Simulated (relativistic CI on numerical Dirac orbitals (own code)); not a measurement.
**Cn64+: computed level list**

Computed by Dirac-Coulomb-Breit CI, orbitals from a KLI potential per configuration, QED by a radiative potential, unscaled Slater integrals (own radial code, finite nucleus).

Configurations in the expansion (outside the closed core [Ar] 3d10): 4s2 4p6 4d10 4f2, 4s2 4p6 4d9 4f3, 4s2 4p5 4d10 4f3, 4s2 4p6 4d10 4f 5s, 4s2 4p6 4d10 4f 5p, 4s2 4p6 4d10 5s2, 4s 4p6 4d10 4f3, 4s2 4p6 4d9 4f2 5s, 4s2 4p6 4d10 5s 5p, 4s2 4p6 4d10 4f 5d, 4s2 4p6 4d9 4f 5s2, 4s2 4p6 4d9 4f2 5p, 4s2 4p6 4d10 5s 5d, 4s2 4p6 4d10 5p2, 4s2 4p6 4d10 4f 5f, 4s2 4p6 4d9 4f 5s 5p. Levels of other configurations are missing.

The lowest level is 4s2 4p6 4d10 4f2 3H_4, with 78 % of that term; Hund's rules for 4s2 4p6 4d10 4f2 give 3H with J = 4, in agreement.

| No. | Configuration | Term | J | E (eV) | % | Next component (%) | Landé g | jj configuration (%) |
| --- | --- | --- | --- | --- | --- | --- | --- | --- |
| 1 | 4s2 4p6 4d10 4f2 | 3H | 4 | 0.000 | 78 | 20 1G | 0.838 | 4f5/2^2 (100) |
| 2 | 4s2 4p6 4d10 4f2 | 3F | 2 | 6.785 | 64 | 31 1D | 0.802 | 4f5/2^2 (99) |
| 3 | 4s2 4p6 4d10 4f2 | 3P | 0 | 24.530 | 68 | 32 1S |  | 4f5/2^2 (99) |
| 4 | 4s2 4p6 4d10 4f2 | 3H | 5 | 44.899 | 100 |  | 1.022 | 4f5/2 4f7/2 (100) |
| 5 | 4s2 4p6 4d10 4f2 | 1G | 4 | 48.162 | 43 | 38 3F | 1.047 | 4f5/2 4f7/2 (100) |
| 6 | 4s2 4p6 4d10 4f2 | 3F | 3 | 48.789 | 100 |  | 1.072 | 4f5/2 4f7/2 (100) |
| 7 | 4s2 4p6 4d10 4f2 | 1I | 6 | 56.699 | 74 | 26 3H | 1.032 | 4f5/2 4f7/2 (98) |
| 8 | 4s2 4p6 4d10 4f2 | 3P | 2 | 57.157 | 52 | 27 3F | 1.159 | 4f5/2 4f7/2 (99) |
| 9 | 4s2 4p6 4d10 4f2 | 3P | 1 | 62.205 | 100 |  | 1.491 | 4f5/2 4f7/2 (100) |
| 10 | 4s2 4p6 4d10 4f2 | 3H | 6 | 93.672 | 74 | 26 1I | 1.113 | 4f7/2^2 (98) |
| 11 | 4s2 4p6 4d10 4f2 | 3F | 4 | 94.834 | 59 | 38 1G | 1.131 | 4f7/2^2 (100) |
| 12 | 4s2 4p6 4d10 4f2 | 1D | 2 | 104.470 | 48 | 43 3P | 1.172 | 4f7/2^2 (99) |
| 13 | 4s2 4p6 4d10 4f2 | 1S | 0 | 122.087 | 68 | 32 3P |  | 4f7/2^2 (99) |
| 14 | 4s2 4p6 4d9 4f3 | 3G° | 4 | 393.116 | 22 | 21 5H° | 0.913 | 4d5/2^5 4f5/2^3 (99) |
| 15 | 4s2 4p6 4d9 4f3 | 5H° | 3 | 394.954 | 35 | 25 3G° | 0.755 | 4d5/2^5 4f5/2^3 (95) |
| 16 | 4s2 4p6 4d9 4f3 | 5G° | 2 | 396.109 | 62 | 32 3F° | 0.475 | 4d5/2^5 4f5/2^3 (96) |
| 17 | 4s2 4p6 4d9 4f3 | 3H° | 5 | 396.771 | 23 | 21 3I° | 0.933 | 4d5/2^5 4f5/2^3 (98) |
| 18 | 4s2 4p6 4d9 4f3 | 3L° | 7 | 399.429 | 34 | 21 3K° | 0.953 | 4d5/2^5 4f5/2^3 (99) |
| 19 | 4s2 4p6 4d9 4f3 | 3K° | 6 | 399.573 | 25 | 22 3I° | 0.944 | 4d5/2^5 4f5/2^3 (99) |
| 20 | 4s2 4p6 4d9 4f3 | 3D° | 2 | 401.078 | 29 | 18 3P° | 1.140 | 4d5/2^5 4f5/2^3 (97) |
| 21 | 4s2 4p6 4d9 4f3 | 3P° | 1 | 403.792 | 27 | 20 5D° | 1.245 | 4d5/2^5 4f5/2^3 (97) |
| 22 | 4s2 4p6 4d9 4f3 | 3G° | 4 | 406.108 | 27 | 18 3F° | 1.029 | 4d5/2^5 4f5/2^3 (98) |
| 23 | 4s2 4p6 4d9 4f3 | 3F° | 3 | 408.682 | 26 | 23 3D° | 1.095 | 4d5/2^5 4f5/2^3 (97) |
| 24 | 4s2 4p6 4d9 4f3 | 5D° | 0 | 412.270 | 47 | 47 3P° |  | 4d5/2^5 4f5/2^3 (96) |
| 25 | 4s2 4p6 4d9 4f3 | 3F° | 3 | 418.015 | 24 | 17 5G° | 1.022 | 4d5/2^5 4f5/2^3 (96) |
| 26 | 4s2 4p6 4d9 4f3 | 3H° | 5 | 418.760 | 25 | 18 3I° | 1.005 | 4d5/2^5 4f5/2^3 (97) |
| 27 | 4s2 4p6 4d9 4f3 | 3P° | 1 | 420.383 | 24 | 20 5D° | 1.327 | 4d5/2^5 4f5/2^3 (95) |
| 28 | 4s2 4p6 4d9 4f3 | 3D° | 2 | 421.918 | 22 | 15 5F° | 1.083 | 4d5/2^5 4f5/2^3 (95) |
| 29 | 4s2 4p6 4d9 4f3 | 3G° | 4 | 422.869 | 23 | 20 3H° | 1.012 | 4d5/2^5 4f5/2^3 (97) |
| 30 | 4s2 4p6 4d9 4f3 | 5H° | 5 | 435.438 | 39 | 16 5G° | 1.075 | 4d5/2^5 4f5/2^2 4f7/2 (98) |
| 31 | 4s2 4p6 4d9 4f3 | 3F° | 4 | 438.435 | 22 | 15 5D° | 1.146 | 4d5/2^5 4f5/2^2 4f7/2 (98) |
| 32 | 4s2 4p6 4d9 4f3 | 5L° | 8 | 439.034 | 46 | 29 3L° | 1.046 | 4d5/2^5 4f5/2^2 4f7/2 (99) |
| 33 | 4s2 4p6 4d9 4f3 | 5I° | 6 | 439.071 | 38 | 21 5H° | 1.081 | 4d5/2^5 4f5/2^2 4f7/2 (97) |
| 34 | 4s2 4p6 4d9 4f3 | 5G° | 3 | 439.371 | 25 | 18 5D° | 1.082 | 4d5/2^5 4f5/2^2 4f7/2 (98) |
| 35 | 4s2 4p6 4d9 4f3 | 3H° | 4 | 439.936 | 37 | 34 5G° | 0.961 | 4d5/2^5 4f5/2^2 4f7/2 (96) |
| 36 | 4s2 4p6 4d9 4f3 | 5G° | 3 | 440.113 | 32 | 18 5F° | 1.071 | 4d5/2^5 4f5/2^2 4f7/2 (97) |
| 37 | 4s2 4p6 4d9 4f3 | 5K° | 7 | 440.515 | 41 | 18 3I° | 1.057 | 4d5/2^5 4f5/2^2 4f7/2 (99) |
| 38 | 4s2 4p6 4d9 4f3 | 3I° | 5 | 442.712 | 31 | 24 3G° | 1.018 | 4d5/2^5 4f5/2^2 4f7/2 (99) |
| 39 | 4s2 4p6 4d9 4f3 | 5D° | 2 | 444.247 | 32 | 22 5P° | 1.529 | 4d5/2^5 4f5/2^2 4f7/2 (96) |
| 40 | 4s2 4p6 4d9 4f3 | 3F° | 3 | 444.719 | 31 | 19 3D° | 1.023 | 4d5/2^5 4f5/2^2 4f7/2 (96) |
| 41 | 4s2 4p6 4d9 4f3 | 3H° | 4 | 444.959 | 27 | 22 1G° | 1.005 | 4d5/2^5 4f5/2^2 4f7/2 (97) |
| 42 | 4s2 4p6 4d9 4f3 | 3M° | 9 | 444.999 | 35 | 22 1M° | 1.046 | 4d5/2^5 4f5/2^2 4f7/2 (98) |
| 43 | 4s2 4p6 4d9 4f3 | 3H° | 6 | 445.535 | 30 | 28 3K° | 1.025 | 4d5/2^5 4f5/2^2 4f7/2 (99) |
| 44 | 4s2 4p6 4d9 4f3 | 5G° | 5 | 445.702 | 30 | 19 3H° | 1.133 | 4d5/2^5 4f5/2^2 4f7/2 (97) |
| 45 | 4s2 4p6 4d9 4f3 | 3F° | 2 | 446.473 | 27 | 14 5S° | 1.184 | 4d5/2^5 4f5/2^2 4f7/2 (98) |
| 46 | 4s2 4p6 4d9 4f3 | 3M° | 10 | 446.842 | 38 | 29 3N° | 1.045 | 4d5/2^5 4f5/2^2 4f7/2 (99) |
| 47 | 4s2 4p6 4d9 4f3 | 3L° | 7 | 446.895 | 33 | 32 3I° | 1.031 | 4d5/2^5 4f5/2^2 4f7/2 (99) |
| 48 | 4s2 4p6 4d9 4f3 | 3H° | 5 | 447.189 | 27 | 25 3I° | 1.034 | 4d5/2^5 4f5/2^2 4f7/2 (97) |
| 49 | 4s2 4p6 4d9 4f3 | 3F° | 4 | 447.416 | 27 | 22 5D° | 1.218 | 4d5/2^5 4f5/2^2 4f7/2 (97) |
| 50 | 4s2 4p6 4d9 4f3 | 5G° | 2 | 447.897 | 29 | 27 3F° | 0.787 | 4d5/2^5 4f5/2^2 4f7/2 (94) |
| 51 | 4s2 4p6 4d9 4f3 | 3I° | 6 | 448.493 | 31 | 26 3H° | 1.044 | 4d5/2^5 4f5/2^2 4f7/2 (97) |
| 52 | 4s2 4p6 4d9 4f3 | 3I° | 7 | 448.862 | 40 | 32 3K° | 1.091 | 4d5/2^5 4f5/2^2 4f7/2 (96) |
| 53 | 4s2 4p6 4d9 4f3 | 3P° | 0 | 448.976 | 46 | 36 5D° |  | 4d5/2^5 4f5/2^2 4f7/2 (96) |
| 54 | 4s2 4p6 4d9 4f3 | 3D° | 1 | 449.127 | 32 | 31 5D° | 1.055 | 4d5/2^5 4f5/2^2 4f7/2 (98) |
| 55 | 4s2 4p6 4d9 4f3 | 3L° | 8 | 449.659 | 35 | 35 3K° | 1.064 | 4d5/2^5 4f5/2^2 4f7/2 (98) |
| 56 | 4s2 4p6 4d9 4f3 | 1I° | 6 | 449.713 | 26 | 21 3K° | 1.033 | 4d5/2^5 4f5/2^2 4f7/2 (98) |
| 57 | 4s2 4p6 4d9 4f3 | 3H° | 4 | 450.215 | 29 | 27 3F° | 1.059 | 4d5/2^5 4f5/2^2 4f7/2 (99) |
| 58 | 4s2 4p6 4d9 4f3 | 3G° | 3 | 451.144 | 22 | 19 3D° | 1.064 | 4d5/2^5 4f5/2^2 4f7/2 (98) |
| 59 | 4s2 4p6 4d9 4f3 | 3D° | 2 | 452.162 | 31 | 20 1D° | 1.165 | 4d5/2^5 4f5/2^2 4f7/2 (98) |
| 60 | 4s2 4p6 4d9 4f3 | 3I° | 6 | 452.485 | 24 | 23 1I° | 1.058 | 4d5/2^5 4f5/2^2 4f7/2 (98) |
| 61 | 4s2 4p6 4d9 4f3 | 3H° | 5 | 453.457 | 31 | 21 3I° | 1.004 | 4d5/2^5 4f5/2^2 4f7/2 (97) |
| 62 | 4s2 4p6 4d9 4f3 | 3F° | 2 | 454.324 | 40 | 19 3D° | 0.833 | 4d5/2^5 4f5/2^2 4f7/2 (99) |
| 63 | 4s2 4p6 4d9 4f3 | 1L° | 8 | 454.840 | 34 | 23 3L° | 1.031 | 4d5/2^5 4f5/2^2 4f7/2 (97) |
| 64 | 4s2 4p6 4d9 4f3 | 3D° | 1 | 455.601 | 48 | 23 5D° | 1.038 | 4d5/2^5 4f5/2^2 4f7/2 (99) |
| 65 | 4s2 4p6 4d9 4f3 | 3G° | 3 | 456.344 | 38 | 15 1F° | 0.992 | 4d5/2^5 4f5/2^2 4f7/2 (98) |
| 66 | 4s2 4p6 4d9 4f3 | 3S° | 1 | 456.903 | 25 | 19 5D° | 1.502 | 4d5/2^5 4f5/2^2 4f7/2 (96) |
| 67 | 4s2 4p6 4d9 4f3 | 3H° | 4 | 457.029 | 29 | 21 3G° | 1.009 | 4d5/2^5 4f5/2^2 4f7/2 (98) |
| 68 | 4s2 4p6 4d9 4f3 | 5I° | 6 | 457.150 | 37 | 28 3I° | 1.066 | 4d5/2^5 4f5/2^2 4f7/2 (98) |
| 69 | 4s2 4p6 4d9 4f3 | 5D° | 0 | 457.777 | 57 | 26 3P° |  | 4d5/2^5 4f5/2^2 4f7/2 (98) |
| 70 | 4s2 4p6 4d9 4f3 | 5F° | 4 | 458.667 | 20 | 18 5G° | 1.136 | 4d5/2^5 4f5/2^2 4f7/2 (96) |

Energies count from the lowest computed level; ° marks odd parity. Filled j subshells are mostly left out of the jj labels.

The mean weight of the leading LS term, summed over parents, in these 70 levels is 39 %, and that of the leading jj configuration (from the same eigenvectors) 98 %, so jj coupling describes them better and the LS labels are nominal.

At this charge energies of transitions that change n are usually good to better than 1 %, and those within a shell (Δn = 0) to a few per cent.

LS names give the leading component of a level, which can be under half, so a name can repeat, a term be missing and a line seem to break the LS rules.

The calculation behind this took 2.6 s (wall time) on one thread (processor not recorded).
